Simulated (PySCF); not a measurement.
Compound: C₇H₉Cl.
Atom-mapped SMILES: `[CH3:1][C:2]1=[CH:3][C:4]([Cl:5])=[CH:6][CH2:7][CH2:8]1` (hydrogens: H9, H10, H11 on C1; H12 on C3; H13 on C6; H14, H15 on C7; H16, H17 on C8)

The geometry is computed with GFN2-xTB (gas phase).

Give the optimised bond lengths and angles.

| bond | length (Å) | order |
| --- | --- | --- |
| C1–C2 | 1.492 | single |
| C2=C3 | 1.335 | double |
| C3–C4 | 1.450 | single |
| C4–Cl5 | 1.734 | single |
| C4=C6 | 1.331 | double |
| C6–C7 | 1.502 | single |
| C7–C8 | 1.528 | single |
| C2–C8 | 1.506 | single |
| C1–H9, C1–H10, C1–H11 | 1.089 | single |
| C3–H12 | 1.079 | single |
| C6–H13 | 1.078 | single |
| C7–H14, C7–H15 | 1.094 | single |
| C8–H16, C8–H17 | 1.094 | single |

Bonds in one row agree within 0.01 Å and their mean is given. Orders are formal, as drawn. A selection of angles:
| angle | degrees |
| --- | --- |
| C1–C2–C3 | 123.4 |
| C1–C2–C8 | 117.1 |
| C3–C2–C8 | 119.5 |
| C2–C3–C4 | 120.2 |
| C3–C4–Cl5 | 116.7 |
| C3–C4–C6 | 122.0 |
| Cl5–C4–C6 | 121.3 |
| C4–C6–C7 | 119.3 |
| C6–C7–C8 | 111.1 |
| C2–C8–C7 | 111.8 |

Dihedral angles: C1–C2–C3–C4 179° (antiperiplanar); C2–C3–C4–Cl5 -166° (antiperiplanar); C3–C4–C6–C7 2° (synperiplanar); C4–C6–C7–C8 -32° (synclinal); C6–C7–C8–C2 45° (synclinal); C1–C2–C8–C7 151° (antiperiplanar). The mirror-image conformer, all signs reversed, is as good.

The C–C distances run from 1.331 Å (C4=C6, drawn double) to 1.528 Å (C7–C8, drawn single), a spread of 0.197 Å. Of the pairs four or more bonds apart, H9···H12 is among the closest relative to their van der Waals radii: 2.43 Å, 101 % of the sum of Bondi's values. The 6-membered ring C2–C3–C4–C6–C7–C8 has internal angles of 111.1° to 122.0°; it is puckered, 0.16 Å rms from its mean plane, widest ring torsion 45°.

Point group: C1 (no symmetry element, even within 0.4 Å). GFN2-xTB frequencies: not computed here. The numbers are those of one conformer.

Time and hardware: the PBE0/pcSseg-1 NMR shielding run behind this (17 atoms in its input) took 26 s of wall time on one thread (processor not recorded).
